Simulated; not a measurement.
All-electron atom: Sr X in [Ar] 3d10 4s1 (the NIST ground configuration).

Calculated with a radial shooting solver on a logarithmic mesh with Libxc functionals: Dirac Kohn-Sham, XLYP, spin-unpolarised, spherical densities, finite nucleus; Fermi nuclear charge, rms radius 4.224 fm.

Energy parts (hartree):
part                       energy
total                 -3156.34177
kinetic                3251.98305
electron-nucleus      -7448.43578
Hartree                1141.54127
exchange-correlation   -101.43031

Orbitals (lengths in bohr, moments of r in powers of bohr):
| orbital | occ. | eigenvalue (hartree) | <r> | <r^4> |
|---|---|---|---|---|
| 1s1/2 | 2 | -591.5357 | 0.03915 | 0.00001102 |
| 2s1/2 | 2 | -85.01822 | 0.1721 | 0.002115 |
| 2p1/2 | 2 | -77.91955 | 0.1474 | 0.001430 |
| 2p3/2 | 4 | -75.39938 | 0.1515 | 0.001568 |
| 3s1/2 | 2 | -17.82450 | 0.4893 | 0.1175 |
| 3p1/2 | 2 | -15.23828 | 0.4875 | 0.1264 |
| 3p3/2 | 4 | -14.84652 | 0.4976 | 0.1366 |
| 3d3/2 | 4 | -10.29943 | 0.4859 | 0.1596 |
| 3d5/2 | 6 | -10.22992 | 0.4893 | 0.1635 |
| 4s1/2 | 1 | -6.22800 | 1.177 | 3.459 |

The highest occupied level is 4s1/2 at -169.47 eV. The density falls to 0.001 e/bohr^3 at r = 2.18 bohr. Summed over all electrons, <r^2> = 6.930 bohr^2, which gives a Langevin (diamagnetic) susceptibility term of -5.49 x 10^-6 cm^3/mol.

Cost: the run behind this took 0.1 s on one thread (processor not recorded).
